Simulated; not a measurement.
Someone meant to run SVWN5/6-31G* on FGa (SMILES [F][Ga]), singlet, geometry from GFN2-xTB (such geometries of metal compounds can be far from the true shape).

Input for the program:
Input:
```yaml
crystal:
  periodic: [false, false, false]
  atoms:
    - {symbol: Ga, position: [-0.00000000, -0.00000000, -0.40479707]}
    - {symbol: F, position_ang: [0.00000000, 0.00000000, 1.39430103]}
basis:
  gaussian:
    orbitals: 6-31G*
hamiltonian:
  xc: {name: SVWN5}
```

Output, abridged:

```
Error: invalid value for `crystal.atoms`: an atom of a molecule in open space has symbol and position_ang alone
```

Question: Diagnose this run.

Answer: position was typed without its unit. The program stops before any SCF cycle: `Error: invalid value for 'crystal.atoms': an atom of a molecule in open space has symbol and position_ang alone`. Mend: position_ang.
```diff
   atoms:
-    - {symbol: Ga, position: [-0.00000000, -0.00000000, -0.40479707]}
+    - {symbol: Ga, position_ang: [-0.00000000, -0.00000000, -0.40479707]}
```
The mended run converges to -2020.82825 Eh.
